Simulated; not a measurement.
Consider the substitution at a C–Ga bond: `O=[CH][GaH][SiH3]` + `O=CO` → `O=COC=O` + `[SiH3][GaH2]`.

Computed with an electronic-structure code on PBE0-D4/def2-TZVP structures; ΔE is electronic, products minus reactants. CCSD(T)/CBS is the MP2 limit (def2-TZVPP, def2-QZVPP) plus CCSD(T) − MP2 in def2-TZVPP, frozen cores. This one scheme is used for every species. Functionals use def2-TZVPP. For Ga outer-core shells are correlated without core-valence functions, which leaves a few kJ/mol of doubt a bond. Scalar relativity is left out up to krypton. Each species was taken in one conformer, which may not be the lowest.

```tsv
species	ωB97M-V energy (Eh)
`O=[CH][GaH][SiH3]`	-2330.51640
`O=CO`	-189.79016
`O=COC=O`	-303.12256
`[SiH3][GaH2]`	-2217.18408
```

(1) Work out ΔE.

Largest T1 diagnostic among the species: 0.017.

## Answers

(1) ΔE = (-303.12256) + (-2217.18408) − (-2330.51640) − (-189.79016) = -0.00008 Eh = -0.2 kJ/mol. CCSD(T)/CBS gives +7.8 kJ/mol.

Leaving LDA and LC-ωPBE aside and taking each functional with its dispersion term where it has one, the values, not all of them listed here, spread over 15.6 kJ/mol, from B97M-V to BLYP-D4. LDA lies −10.2 kJ/mol from PBE without D4. At CCSD(T), def2-SVP lies −22.1 kJ/mol from the extrapolated value and def2-TZVPP −5.3 kJ/mol. From BLYP to BHLYP (50 % exact exchange), in def2-TZVPP and without D4, ΔE moves by −10.6 kJ/mol.

Wall-clock times of runs on species here (5 to 9 atoms): BLYP-D4/def2-TZVPP single point (4 runs), 1 to 2.1 s each on 2 to 4 threads; CCSD(T)/def2-QZVPP single point, 8 min on 2 threads. They ran on AMD EPYC or Arm Neoverse V1 (where recorded). Some hosts were shared, and the program was a development build.
